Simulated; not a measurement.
Reactions of CH6BFOSi, SMILES `B[Si](C)(O)F`.

Computed with an electronic-structure code on PBE0-D4/def2-TZVP structures; ΔE is electronic, products minus reactants. CCSD(T)/CBS adds triple-zeta CCSD(T) − MP2 to the extrapolated MP2 energy (def2 sets, frozen cores). This one scheme is used for every species, atoms too. For atomizations the MP2-based limit and the directly extrapolated one differ by several kJ/mol either way, and by 10 to 25 for some Ge, Se and Sn compounds, so smaller differences from it don't rank the levels. Functionals use def2-TZVPP. No spin–orbit coupling; open shells (•) take unrestricted orbitals. Spin–orbit coupling would lower the free atoms: a little for B, C, F, O, Si. def2 core potentials past Kr. Bonds to Te are less sure, by a few kJ/mol each and by 10 to 20 or more in all where they break to atoms, as the def2 sets lack core-valence functions. Each species was taken in one conformer, which may not be the lowest. Close contacts that the SMILES don't draw, and that count in the energies: S···B 2.10 Å in `B[Si](C)(F)S`; O···B 1.66 Å in `BC(O)O`; B···O 1.72 Å in `BOC(B)O`.

```
                                            reaction  PBE-D4 (kcal/mol)  CCSD(T)/CBS(def2) (kcal/mol)
         `B[Si](C)(O)F` + H₂S → `B[Si](C)(F)S` + H₂O               -2.9                           6.9
         `B[Si](C)(O)F` + H₂O → `C[Si](O)(O)F` + BH₃              -31.6                         -35.5
`B[Si](C)(O)F` + `OC(O)F` → `COC(O)F` + `B[SiH](O)F`               22.2                          22.9
                     `B[Si](C)(O)F` → `OC([SiH3])BF`               35.7                          43.3
    `B[Si](C)(O)F` + H₂Te → `C[Si](O)(F)[TeH]` + BH₃              -20.7                         -22.1
      `B[Si](C)(O)F` + CH₃OH → `B[Si](O)(F)OC` + CH₄              -27.4                         -29.3
`B[Si](C)(O)F` + `BC(O)O` → `BOC(B)O` + `C[SiH](O)F`              -34.5                         -37.0
     `B[Si](C)(O)F` → B• + C• + F• + 6 H• + O• + Si•             1003.1                         995.8
         `B[Si](C)(O)F` + NH₃ → `B[Si](C)(N)O` + H–F               20.0                          21.3
                    `B[Si](C)(O)F` → `C[Si]F` + `BO`               28.9                          32.4
```

Largest T1 diagnostic: 0.014, for `BOC(B)O`.

Wall-clock times of runs on species here (2 to 13 atoms): PBE-D4/def2-TZVPP single point (23 runs), 0.2 to 4.2 s each on 2 to 4 threads; PBE0-D4/def2-TZVPP single point (23 runs), 0.15 to 6.5 s each on 2 to 4 threads; PBE0-D4/def2-TZVP vibrational analysis (19 runs), 0.8 s to 3 min each on 2 to 4 threads, plus one NVIDIA H100 GPU for one of the runs; CCSD(T)/def2-TZVPP single point (23 runs), 0.25 s to 5.5 min each on 2 to 4 threads, plus one NVIDIA H100 GPU for one of the runs. They ran on various AMD EPYC and Arm Neoverse processors (where recorded). Some hosts and some GPUs were shared, and the program was a development build.
